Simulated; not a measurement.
# Si10Ge4H20 nanodot, form with Ge on one chosen set of sites (charge 0, multiplicity 1)

Level of theory: the program with PBE0-D3(BJ)/def2-SVP // PBE-D3(BJ)/def2-SVP.

```yaml
HOMO: -7.25 eV
dipole_moment: 0.07 D
LUMO: -1.14 eV
HOMO–LUMO gap: 6.12 eV
vertical ionisation energy (Delta-SCF): 8.40 eV
total_energy: -305067.93 eV
```

Bonded distances (Å): Ge1–Si2 2.401, Ge1–Si3 2.403, Ge1–Si7 2.401, Ge1–H15 1.560, Si2–Ge4 2.401, Si2–Si11 2.351, Si2–H16 1.511, Si3–Si5 2.354, Si3–Si12 2.353, Si3–H17 1.512, Ge4–Si6 2.403, Ge4–Si9 2.401, Ge4–H18 1.560, Si5–Si6 2.354, Si5–Ge10 2.402, Si5–H19 1.512, Si6–Si14 2.353, Si6–H20 1.512, Si7–Si8 2.355, Si7–H21 1.509, Si7–H22 1.509, Si8–Si9 2.355, Si8–Ge10 2.403, Si8–H23 1.512, Si9–H24 1.509, Si9–H25 1.509, Ge10–H26 1.557, Ge10–H27 1.557, Si11–Ge13 2.401, Si11–H28 1.509, Si11–H29 1.509, Si12–Ge13 2.401, Si12–H30 1.509, Si12–H31 1.509, Ge13–Si14 2.401, Ge13–H32 1.559, Si14–H33 1.509, Si14–H34 1.509. Bond angles (°): Si2–Ge1–Si3 109.4, Si2–Ge1–Si7 109.3, Si2–Ge1–H15 109.3, Si3–Ge1–Si7 110.0, Si3–Ge1–H15 108.8, Si7–Ge1–H15 110.1, Ge1–Si2–Ge4 108.3, Ge1–Si2–Si11 109.9, Ge1–Si2–H16 108.9, Ge4–Si2–Si11 109.9, Ge4–Si2–H16 108.9, Si11–Si2–H16 110.8, Ge1–Si3–Si5 109.3, Ge1–Si3–Si12 109.5, Ge1–Si3–H17 108.7, Si5–Si3–Si12 110.0, Si5–Si3–H17 108.8, Si12–Si3–H17 110.5, Si2–Ge4–Si6 109.4, Si2–Ge4–Si9 109.3, Si2–Ge4–H18 109.3, Si6–Ge4–Si9 110.0, Si6–Ge4–H18 108.8, Si9–Ge4–H18 110.1, Si3–Si5–Si6 110.1, Si3–Si5–Ge10 109.4, Si3–Si5–H19 109.1, Si6–Si5–Ge10 109.4, Si6–Si5–H19 109.1, Ge10–Si5–H19 109.7, Ge4–Si6–Si5 109.3, Ge4–Si6–Si14 109.5, Ge4–Si6–H20 108.7, Si5–Si6–Si14 110.0, Si5–Si6–H20 108.8, Si14–Si6–H20 110.5, Ge1–Si7–Si8 109.5, Ge1–Si7–H21 109.6, Ge1–Si7–H22 109.5, Si8–Si7–H21 109.6, Si8–Si7–H22 110.3, H21–Si7–H22 108.3, Si7–Si8–Si9 110.4, Si7–Si8–Ge10 109.1, Si7–Si8–H23 109.5, Si9–Si8–Ge10 109.1, Si9–Si8–H23 109.5, Ge10–Si8–H23 109.2, Ge4–Si9–Si8 109.5, Ge4–Si9–H24 109.6, Ge4–Si9–H25 109.5, Si8–Si9–H24 109.6, Si8–Si9–H25 110.3, H24–Si9–H25 108.3, Si5–Ge10–Si8 109.8, Si5–Ge10–H26 109.9, Si5–Ge10–H27 109.9, Si8–Ge10–H26 109.6, Si8–Ge10–H27 109.6, H26–Ge10–H27 108.0, Si2–Si11–Ge13 108.9, Si2–Si11–H28 110.3, Si2–Si11–H29 110.3, Ge13–Si11–H28 109.5, Ge13–Si11–H29 109.5, H28–Si11–H29 108.3, Si3–Si12–Ge13 109.0, Si3–Si12–H30 110.2, Si3–Si12–H31 110.2, Ge13–Si12–H30 109.9, Ge13–Si12–H31 109.3, H30–Si12–H31 108.3, Si11–Ge13–Si12 110.1, Si11–Ge13–Si14 110.1, Si11–Ge13–H32 109.3, Si12–Ge13–Si14 108.6, Si12–Ge13–H32 109.3, Si14–Ge13–H32 109.3, Si6–Si14–Ge13 109.0, Si6–Si14–H33 110.2, Si6–Si14–H34 110.2, Ge13–Si14–H33 109.9, Ge13–Si14–H34 109.3, H33–Si14–H34 108.3.
